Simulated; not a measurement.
All-electron atom: neutral copernicium in [Rn] 5f14 6d9.5 7s2 7p0.5 (fractional occupations, a model configuration). Calculated with a radial shooting solver on a logarithmic mesh with Libxc functionals: non-relativistic Kohn-Sham, revTPSS, spin-polarised, spherical densities, point nucleus; open shells are filled with parallel spins first (spin-orbit coupling, left out, can overturn this in heavy ions); meta-GGA in the generalised Kohn-Sham scheme; relativity is left out, which matters for an element this heavy.

Unscreened Slater integrals over Kohn-Sham orbitals (cm^-1). They are taken over the spin-up orbitals.

integral    value
F0(7p,7p)   45367
F2(7p,7p)   23889
F0(7p,7s)   51260
G1(7p,7s)   31994
F0(7p,6d)   57765
F2(7p,6d)   15138
G1(7p,6d)  5210.2
G3(7p,6d)  4309.1
F0(7p,6p)   58777
F2(7p,6p)   10973
G0(7p,6p)  1474.2
G2(7p,6p)  2039.9
F0(7s,7s)   60635
F0(7s,6d)   73907
G2(7s,6d)   11376
F0(7s,6p)   76100
G1(7s,6p)  4025.1
F0(6d,6d)  121380
F2(6d,6d)   64528
F4(6d,6d)   43309
F0(6d,6p)  135310
F2(6d,6p)   69939
G1(6d,6p)   84941
G3(6d,6p)   53381
F0(6p,6p)  156300
F2(6p,6p)   86017

Derived for the open shells (J is the average intra-shell exchange parameter used in DFT+U). 6d: Racah B = F2/49 - 5 F4/441 = 825.9 cm^-1, C = 35 F4/441 = 3437 cm^-1, C/B = 4.16, F4/F2 = 0.671, J = (F2 + F4)/14 = 7703 cm^-1. 7p: J = F2/5 = 4778 cm^-1.

Timing: the calculation behind this took 0.41 s of wall time on one thread of Arm Neoverse N1. The host was shared with other jobs, which can slow a run.
